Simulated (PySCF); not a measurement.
Computed structure and properties of [Ho(CN)2]+

System: [Ho(CN)2]+ (singlet in the valence; each metal's 4f electrons, 10 of them, lie in its core potential, out of spins and levels); start: template (C2v). Method: PySCF 2.14.0, RKS PBE0, Ho lcecp-1-SVP with ECP56, C def2-SVP, N def2-SVP; non-relativistic Hamiltonian with scalar-relativistic core potentials where named; density fitting; no spin-orbit coupling.

Input of the relaxation:

```python
mol = gto.M(atom='''
Ho     0.00000     0.00000    -0.29939
C      2.21550    -0.00000     0.69211
N      3.28340    -0.00000     1.17001
C     -2.21550     0.00000     0.69211
N     -3.28340     0.00000     1.17001''',
    basis={'Ho': 'lcecp-1-SVP', 'C': 'def2-SVP', 'N': 'def2-SVP'},
    ecp={'Ho': 'lcecp-1-SVP'},
    charge=1, spin=0)
mf = dft.RKS(mol, xc='PBE0')
mf.grids.atom_grid = (50, 194)  # f atoms: unpruned, at least (60, 302)
mf = mf.density_fit()  # fitting sets: Ho AutoAux, C def2-universal-JKFIT, N def2-universal-JKFIT
mf.conv_tol = 1e-08; mf.max_cycle = 55
mf.kernel(dm0)  # dm0: converged density of the start geometry
# quasi-Newton relaxation in Cartesian coordinates to a largest gradient under 0.00045 Eh/bohr, steps kept in the point group
```

Run from Python with OMP_NUM_THREADS=2; the lines above give its settings. Where DIIS fails, smearing, a level shift and second-order steps follow.
It took 36 s on 2 threads of Arm Neoverse V1 (shared host), from the converged density of the start.

Course of the relaxation:

| step | energy above end (eV) | largest force component within the symmetry (eV/Å) |
| --- | --- | --- |
| 0 | 0.4818 | 1.553 |
| 1 | 0.2244 | 0.744 |
| 2 | 0.0793 | 0.639 |
| 3 | 0.0467 | 0.428 |
| 4 | 0.0115 | 0.305 |
| 5 | 0.0043 | 0.141 |
| 6 | 0.0036 | 0.035 |
| 7 | 0.0031 | 0.028 |
| 8 | 0.0018 | 0.054 |
| 9 | 0.0012 | 0.304 |
| 10 | 0.0004 | 0.022 |
| 11 | 0.0001 | 0.021 |
| 12 | 0.0001 | 0.049 |
| 13 | 0.0000 | 0.024 |
| 14 | 0.0000 | 0.004 |

Relaxed geometry (C2v):

```xyz
5

Ho    0.0000    0.0000   -0.5748
C     1.8384    0.0000    0.6978
N     2.8378    0.0000    1.3021
C    -1.8384    0.0000    0.6978
N    -2.8378    0.0000    1.3021
```

```json
{"contact": "Ho1–C2 (CN)", "Å": "2.236"}
{"contact": "Ho1–C4 (CN)", "Å": "2.236"}
```

On the finer grid (75, 302):

- HOMO: -14.23 eV
- LUMO: -8.76 eV
- Dipole about the centre of mass: 8.00 D
- Set of Mulliken populations of Ho1 outside the core potential: s 2.30, p 6.14, d 0.96, f 0.03
- D3(BJ) dispersion energy (not in the energies): -0.098 eV

| atom | Mulliken (e) | Löwdin (e) | spin (e) |
| --- | --- | --- | --- |
| Ho1 | 1.58 | 1.29 | 0.00 |
| C2 | -0.32 | -0.25 | 0.00 |
| N3 | 0.03 | 0.10 | 0.00 |
| C4 | -0.32 | -0.25 | 0.00 |
| N5 | 0.03 | 0.10 | 0.00 |

The 4f levels lie in the core potential and are missing. Their spin isn't counted.

On the grid (50, 194), as all that follows. Harmonic modes: a minimum within the noise of the softest modes; lowest 45 cm⁻¹ (negative: unstable), highest 2279 cm⁻¹, zero-point energy 0.373 eV.

Taking off one CN (charge -1, singlet; the rest: singlet) in vacuum, both parts rigid, costs 13.84 eV; the small basis without counterpoise inflates it. Most of it is the attraction of opposite charges; other ways to part are cheaper, and one spin state was tried for the rest.

Rigid scan of CN along the line from its metal:

```
distance to C2 (Å)  energy (eV)
              1.94        0.952
              2.04        0.372
              2.14        0.082
              2.24        0.000
              2.34        0.065
              2.44        0.231
              2.64        0.742
              2.94        1.679
              3.34        2.867
              3.84        4.006
```

One start shape was tried, so this needn't be the lowest isomer.

An lcecp potential fixes the number of 4f electrons, so in runs with it no electron can move into or out of that shell.
